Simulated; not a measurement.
A nudged elastic band was laid between two geometries of C₂H₃OSi (7 atoms, charge 1, multiplicity 1).

Level of theory: RKS CAM-B3LYP-D4/6-31G*.

| Item | Value |
| --- | --- |
| movable images | 9 |
| climbing image | yes |
| spring | 5.0 eV/Å² |
| optimiser | quadratic models (default) |
| start path | through a guess of the saddle point |
| force threshold | 0.03 eV/Å |
| iteration limit | 50 |
| end points | relaxed |

First end point:

```xyz
7
Properties=species:S:1:pos:R:3
C -0.648 1.055 -0.356
Si 0.567 0.214 0.479
C 0.338 -1.624 0.028
O 0.169 -2.694 -0.264
H -0.755 2.135 -0.282
H -1.368 0.555 -0.998
H 1.697 0.358 1.393
```

Last end point:

```xyz
7
Properties=species:S:1:pos:R:3
C -0.648 1.056 -0.356
Si 0.568 0.214 0.478
C 0.338 -1.625 0.026
O 0.170 -2.696 -0.264
H -1.368 0.558 -1.000
H -0.756 2.135 -0.279
H 1.696 0.358 1.393
```

Q: What changes between the two ends?

A: No bond is made or broken. The dihedral H6–C1–Si2–C3 goes from 0 to 180°. The two ends are copies of one structure, up to a mirror image or an exchange of like atoms.

Q: What energy profile does the band end with?

A: It converged. The highest image is number 5 of 0 to 10, 36.7 kcal/mol above the ends, which have the same energy within 2 meV. A vibrational analysis at the climbing image gives one clearly imaginary mode, 278i cm⁻¹: a first-order saddle point. Limits of this set-up: the dipole of an ion depends on the origin.

```
image  path coordinate (Å)  energy (kcal/mol)  dihedral H6–C1–Si2–C3 (°)
    0                 0.00                0.0                          0
    1                 0.57                1.9                          6
    2                 1.13                9.7                          8
    3                 1.70               23.6                         13
    4                 2.26               33.4                         33
    5                 2.83               36.7                         73
    6                 3.39               33.5                        115
    7                 3.96               23.7                        142
    8                 4.52                9.8                        160
    9                 5.09                2.0                        173
   10                 5.65                0.0                        180
```

Q: What is the geometry of the highest image?

A: 
```xyz
7
Properties=species:S:1:pos:R:3:forces:R:3
C -0.741 1.617 -0.212 0.01 -0.01 0.00
Si 0.231 0.335 0.364 0.00 -0.01 -0.01
C 0.750 -2.433 -0.065 0.00 0.00 0.00
O 0.832 -3.514 -0.368 0.00 0.00 0.00
H -0.513 2.072 -1.180 0.00 0.01 0.00
H -1.806 1.637 0.033 -0.01 0.01 0.00
H 1.248 0.288 1.427 0.00 0.00 0.01
```

Q: What are the harmonic wavenumbers there?

A: 278i, 61, 127, 130, 161, 376, 524, 774, 833, 944, 1386, 2318, 2363, 3140, 3222 cm⁻¹.

The run took 7.3 min on 1 thread of Arm Neoverse V2, on a shared host, peak memory 0.14 GiB.
